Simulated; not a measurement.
## One elementary step

Start structure (AlNH6O2, singlet), relaxed at PBE0-D4/def2-TZVP:

```tsv
atom	x (Å)	y (Å)	z (Å)
Al1	0.3977	-0.3068	-0.4753
H2	0.4089	-1.8590	-0.8539
O3	-0.3843	0.7651	-1.5829
O4	1.7107	0.2756	0.4859
H5	-1.4688	-0.8190	1.2936
N6	-0.9657	0.0018	0.9783
H7	-0.2222	0.7615	-2.5227
H8	2.6267	0.0956	0.2907
H9	-1.6327	0.6784	0.6192
H10	-0.4703	0.4069	1.7670
```

The step: AlH₃O₂ ([OH][AlH][OH]) + NH₃ → AlNH₄O₂ ([NH2][Al]([OH])[OH]) + H₂; bonds formed: H2–H5; dative contacts that become bonds: Al1–N6; bonds broken: Al1–H2, H5–N6. Program: an electronic-structure code. Basis: def2-TZVPP and def2-QZVPP. Cores are frozen in the correlated methods. Extrapolation: Hartree–Fock as exp(−7.88 √X), correlation as X^−2.97. Energies below are by CCSD(T) at an estimated basis limit (MP2 extrapolated from triple and quadruple zeta, plus CCSD(T) − MP2 in triple zeta).

(1) What are the electronic barrier and the energy of the step, from the start structure to the end structure? (Judge from chemistry; the value comes from the calculation.)

T1 diagnostic: at most 0.013. The start structure is not quite a true minimum (one mode of 55i cm⁻¹).

Answers

(1) The calculation gives: Barrier 33.90 kcal/mol; step energy 12.02 kcal/mol (uphill); reverse barrier, their difference, 21.88 kcal/mol. Barrier and step energy count from the start structure, the reverse barrier from the end structure.

The saddle point: One imaginary mode of 1234i cm⁻¹.
```
  pair  start (Å)  saddle (Å)  end (Å)
Al1–N6       2.02        1.87     1.76
 H2–H5       3.04        1.02     0.75
Al1–H2       1.60        1.81     2.63
 H5–N6       1.01        1.38     2.86
```

Zero-point energy (harmonic, PBE0-D4): ZPE is 45.61 kcal/mol at the start and 41.95 kcal/mol at the saddle, so the barrier goes from 33.90 to 30.24 kcal/mol.

The step is the kind of exchange with an N–H group that builds nitride films in atomic layer and chemical vapour deposition.

Labels in which every atom is bracketed show which atoms are joined, not bond orders.

For scale, one of the runs: CCSD(T)/def2-TZVPP, 219 basis functions, launched by `dft run in.yaml --threads 4 --pin off --events-out ev --progress --plain --max-ram 9574MiB`. The run took 59 s on 4 CPU threads of an Arm Neoverse V2 (shared host), with 3.4 GiB of host memory at its peak.
